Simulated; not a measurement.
```yaml
crystal:
  periodic: [false, false, false]
  atoms:
    - {symbol: C, position_ang: [1.705243, 0.664882, 1.305661]}
    - {symbol: S, position_ang: [1.449327, -0.743048, -0.113619]}
    - {symbol: C, position_ang: [1.352658, -0.371452, -1.960589]}
    - {symbol: C, position_ang: [-0.486256, -0.206390, 0.186527]}
    - {symbol: C, position_ang: [-1.197363, -1.468104, 0.290965]}
    - {symbol: C, position_ang: [-2.844264, -1.026675, 0.820185]}
    - {symbol: C, position_ang: [-3.332239, 0.258109, 0.475851]}
    - {symbol: C, position_ang: [-2.132178, 1.466144, -0.177797]}
    - {symbol: C, position_ang: [-1.059574, 0.944663, -0.158253]}
    - {symbol: H, position_ang: [1.041522, 0.796115, 1.901930]}
    - {symbol: H, position_ang: [2.806489, 0.147553, 1.545669]}
    - {symbol: H, position_ang: [2.011088, 1.556961, 0.416864]}
    - {symbol: H, position_ang: [2.063199, -0.829922, -2.183543]}
    - {symbol: H, position_ang: [0.578747, -0.382086, -2.407687]}
    - {symbol: H, position_ang: [2.099437, 1.030027, -1.517763]}
    - {symbol: H, position_ang: [-0.917431, -2.148401, 0.801845]}
    - {symbol: H, position_ang: [-3.488274, -1.805450, 1.005107]}
    - {symbol: H, position_ang: [-4.470519, 0.214193, 0.400652]}
    - {symbol: H, position_ang: [-2.818284, 2.054140, -0.520182]}
    - {symbol: H, position_ang: [-0.476344, 1.750271, -0.607846]}
    - {symbol: O, position_ang: [3.310088, -1.242673, -0.190366]}
    - {symbol: H, position_ang: [3.656816, -0.241219, -0.172436]}
basis:
  gaussian: {orbitals: "6-31G*"}
hamiltonian: {xc: {name: HF}}
correlation: {method: ccsd}
scf: {omitted_lower_state_checks: [starts]}
```

```sh
$ dft run in.yaml --threads 4 --pin off --events-out ev --progress --plain --max-ram 6963MiB
```

It prints (some lines left out):

```
Functional definition: HF
1832 factors; integrals over basis functions are off by at most 1.0e-3 eV
mean field evaluation 1: about -21257.4364 eV, gradient 5.3e1 eV
mean field evaluation 2: about -21257.6453 eV, gradient 5.3e1 eV
mean field evaluation 4: about -21265.2406 eV, gradient 8.5e0 eV
mean field evaluation 8: about -21265.4797 eV, gradient 8.2e-1 eV
mean field evaluation 16: about -21265.4852 eV, gradient 2.7e-6 eV
mean field -21265.48516685 eV, -781.4921656182 hartree, gradient 2.7e-6 eV, S^2 0.000000; 0 other end points of the search recorded, 0 dependent functions left out; unrestricted orbitals would lower it
mean field evaluation 32: about -21266.2067 eV, gradient 2.6e-1 eV
14 core orbitals not correlated: weight in the atoms' cores, before any rotation towards them, 1.000 or more for the frozen orbitals, at most 0.000 for the correlated occupied ones
reference -21265.48516685 eV, -781.4921656182 hartree; 28, 28 occupied and 136, 136 virtual orbitals, 1832 factors
second order -38.61967041 eV of doubles, -0.00000000 eV of singles
cycle   1  -38.71053180 eV  change   -9.1e-2 eV  update   2.0e-1
cycle   2  -40.09410151 eV  change    -1.4e0 eV  update   7.3e-2
cycle   3  -40.55658165 eV  change   -4.6e-1 eV  update   4.0e-2
cycle   4  -40.57916384 eV  change   -2.3e-2 eV  update   1.3e-2
cycle   5  -40.58492560 eV  change   -5.8e-3 eV  update   6.4e-3
cycle   6  -40.58876478 eV  change   -3.8e-3 eV  update   2.3e-3
cycle   7  -40.58816900 eV  change    6.0e-4 eV  update   1.5e-3
cycle   8  -40.58759441 eV  change    5.7e-4 eV  update   7.0e-4
cycle   9  -40.58777547 eV  change   -1.8e-4 eV  update   4.4e-4
cycle  10  -40.58793833 eV  change   -1.6e-4 eV  update   2.2e-4
cycle  11  -40.58764131 eV  change    3.0e-4 eV  update   1.0e-4
cycle  12  -40.58772289 eV  change   -8.2e-5 eV  update   4.8e-5
cycle  13  -40.58770645 eV  change    1.6e-5 eV  update   2.1e-5
Total energy: -21306.07287330 eV, -782.9837363191 hartree
Checks for a lower state left out: starts
```

Hardware: 4 threads of Intel Xeon 6975P-C on a shared host. Wall time 16 s, peak host memory 2.6 GiB.

The 6-31G sets use Cartesian d functions. Correlated methods freeze 14 core orbitals. The restricted singlet (for correlated methods, its reference) is unstable: a solution with broken spin symmetry lies lower.
